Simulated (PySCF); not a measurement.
A side-by-side comparison of computed properties.

First species: C5H6Cl2Si.
SMILES: `C1=CC=C(C(Cl)Cl)[SiH2]1`

Second species: C3H3F3.
Geometry (GFN2-xTB, Å), atoms numbered from 1 in this order:
```
atom  x, y, z in Å
F1     2.5704   -0.0830    0.0314
C2     1.3117    0.3283   -0.1060
C3     0.2926   -0.4817    0.1134
C4    -1.1308   -0.0480   -0.0384
F5    -1.8007   -0.1901    1.1338
F6    -1.2318    1.2575   -0.3785
H7     1.2420    1.3588   -0.4240
H8     0.4356   -1.4996    0.4402
H9    -1.6755   -0.6363   -0.7972
```

Levels: CAM-B3LYP/def2-SVPD for dipole moment, HOMO energy, LUMO energy, HOMO–LUMO gap, static isotropic polarisability and electronic spatial extent ⟨r²⟩ about the centre of nuclear charge; TDDFT CAM-B3LYP/def2-SVPD for lowest singlet excitation; TDA CAM-B3LYP/def2-SVPD for lowest triplet excitation (Tamm–Dancoff); GFN2-xTB for rotational constant A and rotational constant C. Geometries: GFN2-xTB. Each species is one conformer at its optimised geometry, gas phase, non-relativistic unless stated. Electronic properties by PySCF.

Dipoles, sizes and rotational constants follow the conformer. The torsions of the flexible species, by atom-mapped SMILES:
- `[Cl:1][CH:2]([Cl:3])[C:4]1=[CH:5][CH:6]=[CH:7][SiH2:8]1`: Cl1–C2–C4–C5 120°
- `[F:1]/[CH:2]=[CH:3]/[CH:4]([F:5])[F:6]`: C2–C3–C4–F5 -120°

```
                                                         property    column X   column Y
                                                    dipole moment      2.48 D     1.51 D
                                                      HOMO energy    -8.24 eV   -9.74 eV
                                                      LUMO energy    -0.89 eV    0.56 eV
                                                    HOMO–LUMO gap     7.35 eV   10.30 eV
                                        lowest singlet excitation     4.31 eV    7.54 eV
                         lowest triplet excitation (Tamm–Dancoff)     2.58 eV    4.43 eV
                                  static isotropic polarisability    109.4 au    40.1 au
electronic spatial extent ⟨r²⟩ about the centre of nuclear charge  1642 bohr²  644 bohr²
                                            rotational constant A   1.946 GHz  8.599 GHz
                                            rotational constant C   0.744 GHz  1.620 GHz
```

Problem. Which column belongs to which species?

Solution. Column X is the first species and column Y the second. The first has 14 atoms and 84 electrons, the second 9 and 48.

Problem. How does each property change from the first species to the second?

Solution. dipole moment -0.97 D; HOMO energy -1.50 eV; LUMO energy +1.45 eV; HOMO–LUMO gap +2.95 eV; lowest singlet excitation +3.23 eV; lowest triplet excitation (Tamm–Dancoff) +1.85 eV; static isotropic polarisability -69.3 au; electronic spatial extent ⟨r²⟩ about the centre of nuclear charge -998 bohr²; rotational constant A +6.653 GHz; rotational constant C +0.876 GHz.

On the first: The vertical singlet–triplet gap S1 − T1 is 1.73 eV (TDDFT singlet less Tamm–Dancoff triplet; S1: HOMO→LUMO, weight 0.97; T1: HOMO→LUMO, weight 0.94). The principal polarisabilities are 92.6, 105.9 and 129.8 au; their mean is the isotropic value.

On the second: S1 lies 2.76 eV below the HOMO–LUMO gap; its leading configuration is HOMO→LUMO, weight 0.96. The principal polarisabilities are 31.6, 37.4 and 51.3 au; their mean is the isotropic value.

Cost: of two timed runs behind this (TDDFT CAM-B3LYP/def2-SVPD; inputs of 9 to 14 atoms), the shorter needed 31 s of wall time and the longer 2.9 min, on one thread of Arm Neoverse N1 or Intel Xeon at 2.5 GHz. The hosts were shared with other jobs.
